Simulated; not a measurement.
Results at the PBE0-D4/def2-TZVP geometry: HOMO energy (PBE0/def2-TZVPP) -7.01 eV; LUMO energy (B3LYP/def2-TZVPP) 0.51 eV; HOMO–LUMO gap (ωB97M-V/def2-TZVPP) 11.71 eV.

Each molecule was computed in one conformer, which needn't be the lowest.

Q: Which molecule gave them?
A. `NC(O)O[SiH3]`
B. `[GeH3][C]1=N[SiH2]1`
C. `CN[SiH](O)O`
D. `O[SiH](O)[O][AlH2]`

A: C. The others give `[GeH3][C]1=N[SiH2]1`: -6.36, -1.28, 9.63; `O[SiH](O)[O][AlH2]`: -8.38, -1.42, 11.01; `NC(O)O[SiH3]`: -7.94, 0.28, 12.48.

B3LYP here is the variant with VWN-RPA as its local correlation; programs differ in this.

Wall time of a run on species here: PBE0-D4/def2-TZVP vibrational analysis, 2.6 min. It ran on 4 threads (processor not recorded). Development build of the program.
